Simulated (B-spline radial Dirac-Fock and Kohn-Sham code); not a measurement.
Satellites and hypersatellites of the K lines of Bh⁷⁺

System: bohrium as Bh⁷⁺ in the configuration [Rn] 5f14 (predicted ground configuration).

Model: Dirac-Fock energy differences between relaxed states, corrected for Breit and QED terms. Program: a radial finite-basis atomic code. Each two-hole energy is an average over J within one jj subconfiguration, not an observable level; in light atoms, where LS coupling holds, the j-resolved values are not observed lines, and for a K spectator the Kα1 hypersatellite is nearly forbidden. No correlation.

Lines without a spectator: Kα2 (K-L2) 136103.2 eV, Kα1 (K-L3) 144385.9 eV, Kβ3 (K-M2) 160312.5 eV, Kβ1 (K-M3) 162308.1 eV. Shifts in eV with one spectator hole (a dash: not computed, or left out as unreliable):

```
spectator hole      Kα2      Kα1      Kβ3      Kβ1
        K (1s)  +1883.2  +2232.8  +2509.7  +2595.0
    L2 (2p1/2)   +296.1   +467.9        –   +733.8
    L3 (2p3/2)   +118.4   +167.4   +362.2        –
    M2 (3p1/2)        –    +85.3   +129.1   +157.3
    M3 (3p3/2)   +22.08        –    +72.0    +79.9
    M4 (3d3/2)    +4.82    +4.98        –        –
    M5 (3d5/2)    -1.58    +5.87        –        –
```
